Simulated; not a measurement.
PBE against PBE0 for C4H11O3Si, multiplicity 2. Each level is taken at its own relaxed geometries (where no basis is named, def2-SVP; DFT functionals carry a dispersion term only where D3 is named).

The structure compared is the lowest at PBE0 among those that both levels reach and that pass the checks made (modes over 15 cm⁻¹, clear bonding, no singlet with degenerate open orbitals and, where defined, T1 under 0.022 for singlets or 0.03 for open shells and <S²> within 0.1 of the pure value). Its geometry at PBE0:

```xyz
19

C     -1.5192     1.5188     0.0723
Si    -0.3192     0.1440    -0.1501
O      0.4096     0.1407    -1.6331
C      1.0736     1.2304    -2.2069
O     -1.0206    -1.3513    -0.1080
C     -1.8155    -1.8380     0.9353
O      0.7910     0.3292     1.0669
C      1.9007    -0.5077     1.2571
H     -1.4272     2.2623     0.8708
H     -2.3827     1.6509    -0.5892
H      0.3982     2.0894    -2.3735
H      1.4765     0.9234    -3.1843
H      1.9179     1.5809    -1.5856
H     -1.2871    -1.8255     1.9061
H     -2.0913    -2.8803     0.7127
H     -2.7494    -1.2583     1.0525
H      2.5123    -0.5988     0.3420
H      1.6000    -1.5257     1.5619
H      2.5326    -0.0843     2.0530
```
Charge 0, spin multiplicity 2.

At PBE0 another end (same bonds; that end against this one: another conformation, C–O–Si–C torsions 52/83/168° against 53/55/179°; C1) lies 1.0 kcal/mol lower; it is left out because the other level gives no like end that passes the checks.

| quantity | PBE | PBE0 | PBE − PBE0 |
|---|---|---|---|
| mean C–H bond (Å) | 1.111 | 1.102 | +0.009 |
| mean C–Si bond (Å) | 1.844 | 1.838 | +0.006 |
| mean O–C bond (Å) | 1.415 | 1.400 | +0.015 |
| mean O–Si bond (Å) | 1.673 | 1.654 | +0.019 |
| highest mode (cm⁻¹) | 3177 | 3267 | -90 |
| harmonic zero-point energy (kcal/mol) | 91.78 | 95.11 | -3.34 |

The ab initio and DFT runs are unrestricted. PBE started from a stationary point reached with GFN2-xTB; PBE0 started from a stationary point reached with GFN2-xTB. Only some starts were tried; other isomers or loose complexes may lie lower. Modes are matched by rank, not by symmetry. 

PBE0 is itself an approximate functional, so these are differences between two approximations. Differences are taken before rounding.
Like structures have the same bonds, angles within 12° and torsions within 30°; open shells and d-metal species must also agree within 0.045 Å and 12 % in the top mode, and such a diatomic may not be both longer by over 0.015 Å and stiffer by over 3 % at one level, to screen out the grossest mismatches of electronic state.
Bonds are judged by distance (1.2 times the sum of covalent radii, 1.32 for bridging hydrogen, 1.5 where pieces are held stiffly; atoms across a flat four-ring of two O, N, S or halogen bridges, and doubly bridged s-block atoms, are not joined).
